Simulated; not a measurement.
One change: `C[Si](Cl)(Cl)C#N` becomes `C[Si](F)(Cl)C#N`.

PBE0-D4/def2-TZVP geometries, multiplicity 1.

```csv
property,`C[Si](Cl)(Cl)C#N`
size of the dipole moment (ωB97M-V/def2-TZVPP) / D,3.54
HOMO energy (PBE/def2-TZVPP) / eV,-8.22
HOMO energy (ωB97M-V/def2-TZVPP) / eV,-11.92
LUMO energy (ωB97M-V/def2-TZVPP) / eV,1.16
LUMO energy (B3LYP/def2-TZVPP) / eV,-1.17
LUMO energy (PBE0/def2-TZVPP) / eV,-0.98
```

Problem. Give the same properties after the change, and the shifts. (Estimate.)

Solution. Computed: 
```csv
property,`C[Si](F)(Cl)C#N`,shift
size of the dipole moment (ωB97M-V/def2-TZVPP) / D,3.58,0.04
HOMO energy (PBE/def2-TZVPP) / eV,-8.34,-0.12
HOMO energy (ωB97M-V/def2-TZVPP) / eV,-12.09,-0.17
LUMO energy (ωB97M-V/def2-TZVPP) / eV,1.10,-0.06
LUMO energy (B3LYP/def2-TZVPP) / eV,-1.23,-0.06
LUMO energy (PBE0/def2-TZVPP) / eV,-1.02,-0.04
```

Dipoles are sizes alone; their direction can turn.

B3LYP here is the variant with VWN-RPA as its local correlation; programs differ in this.

Positive LUMOs are unbound, so they and the gaps depend on the basis.

Wall times of runs on species here (9 atoms): PBE0-D4/def2-TZVPP single point (2 runs), 5.5 s each on 2 threads; PBE0-D4/def2-TZVP vibrational analysis (2 runs), 79 s to 1.8 min each on one NVIDIA H100 GPU, with 2 threads. The processor was AMD EPYC 7R13. The hosts and some GPUs were shared, and the program was a development build.
